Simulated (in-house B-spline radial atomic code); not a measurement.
## Removing one electron from the meitnerium ion Mt⁸¹⁺

Closed shell [Ar] 3d10. Computed with a B-spline radial code for spherical atoms: Koopmans values of Dirac-Hartree-Fock plus a diagonal self-energy, in second order or with its direct term screened (direct RPA, with the hole-particle interaction, or full time-dependent Hartree-Fock), linearised in energy; no-pair Dirac-Coulomb Hamiltonian, finite nucleus. Shifts add to the Koopmans value (the ΔSCF shift is orbital relaxation alone); the final value takes TDHF screening with Breit and QED.

Command:
```bash
python run_mb.py task.json out
```
Settings (nuclear radius in fm, box in bohr, cutoff in hartree):
```
basis_form          2
Z                   109
core_configuration  [Ar] 3d10
rms_radius          6.01962
mass_number         277
speed_of_light      137.036
box_radius          1.822
lmax                7
intervals           55
virtual_cutoff      47524.0
```

Cost of the run: 32 s on 1 thread of Arm Neoverse N1, with other jobs on the host.

Energies in eV:

| subshell | Koopmans | ΔSCF shift | second order | direct RPA | hole-particle | TDHF | Breit + QED | final |
| --- | --- | --- | --- | --- | --- | --- | --- | --- |
| 3d5/2 | 11475.77 | -3.761 | ? | ? | ? | ? | ? | ? |
| 3d3/2 | 11902.25 | -4.536 | -2.779 | -2.241 | -2.421 | -2.450 | -19.710 | 11880.09 |
| 3p3/2 | 12562.10 | -2.955 | -4.325 | -3.726 | -3.938 | -3.964 | -25.293 | 12532.85 |

Task: What does the self-energy do to 3d5/2?

Result: It shifts the removal energy by -2.094 eV in second order, -1.663 with direct RPA, -1.815 with the hole-particle term and -1.837 with TDHF screening (quasi-particle weight 0.999); Breit and QED add -14.327 eV. The final value is 11459.61 eV, against 11460 ± 160 eV (NIST, tabulated theory).
